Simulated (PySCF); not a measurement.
A calculated (UHF, PySCF 2.14, aug-cc-pVTZ-DK3, scalar relativity by spin-free X2C-1e) atom or ion has these occupied shells.

```tsv
shell	electrons	orbital energy (eV)	rms radius, mean of both spins (bohr)
1s α	1	-93618.4	0.0175
1s β	1	-93618.4	0.0175
2s α	1	-17083.0	0.0706
2s β	1	-17083.0	0.0706
2p α	3	-14659.6	0.0654
2p β	3	-14659.5	0.0654
3s α	1	-4243.7	0.180
3s β	1	-4243.7	0.180
3p α	3	-3539.9	0.183
3p β	3	-3539.9	0.183
3d α	5	-2803.1	0.168
3d β	5	-2803.1	0.168
4s α	1	-1050.2	0.393
4s β	1	-1050.2	0.393
4p α	3	-814.64	0.419
4p β	3	-814.56	0.419
4d α	5	-535.07	0.444
4d β	5	-535.03	0.444
4f α	7	-230.35	0.466
4f β	7	-230.32	0.466
5s α	1	-226.22	0.866
5s β	1	-226.01	0.866
5p α	3	-156.19	0.980
5p β	3	-155.99	0.980
5d α	5	-71.675	1.24
5d β	5	-71.461	1.24
6s α	1	-48.535	2.08
6s β	1	-46.141	2.08
6p α	1	-34.558	2.52
```

Problem. Name the element and its charge.

Solution. Po³⁺ (polonium, charge +3), in [Xe] 4f14 5d10 6s2 6p1, 2P determinant.
